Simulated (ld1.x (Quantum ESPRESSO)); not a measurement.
Ca (Z = 20): excitation energies, all-electron against PAW

Ca (Z = 20), PAW, made with ld1.x (Quantum ESPRESSO) 7.5 (PBE, scalar-relativistic). Core [Ne], reference 3s2 3p6 3d0 4s2 4p0. Waves: 3s (bound): rcut 1.55, rcutus 2.15 bohr; 4s (bound): rcut 1.55, rcutus 2.15 bohr; 3p (bound): rcut 1.75, rcutus 2.15 bohr; 4p (bound, empty): rcut 1.75, rcutus 2.15 bohr; 3d (bound, empty): rcut 1.30, rcutus 1.60 bohr; 3d channel at 4.05 Ry: rcut 1.30, rcutus 1.60 bohr. Local part: all-electron potential smoothed inside 2.15 bohr (lloc = -2). Core correction: Bessel-smoothed model core inside 1.40 bohr. Augmentation charge: BESSEL, radius 1.45 bohr.

Energies are relative to the spin-unpolarised reference configuration 3s2 3p6 3d0 4s2 4p0; without spin polarisation the order of configurations can differ from experiment.

```tsv
valence configuration	charge	ΔE all-electron (eV)	error AE − PS (meV)
3s2 3p6 3d0 4s1 4p0	+1	6.309	0.0
3s2 3p6 3d0 4s0 4p0	+2	18.130	-0.2
3s2 3p6 3d0 4s1.5 4p0	+0.5	2.504	0.0
3s2 3p6 3d1 4s0 4p0	+1	7.688	-3.4
3s2 3p6 3d0 4s1 4p1	0	2.422	+0.1
3s2 3p5 3d0 4s2 4p0	+1	34.668	+5.3
3s2 3p6 3d0.5 4s1.5 4p0	0	1.053	-1.0
```

Cost: the run behind this took 5 s of wall time on one thread (processor not recorded).
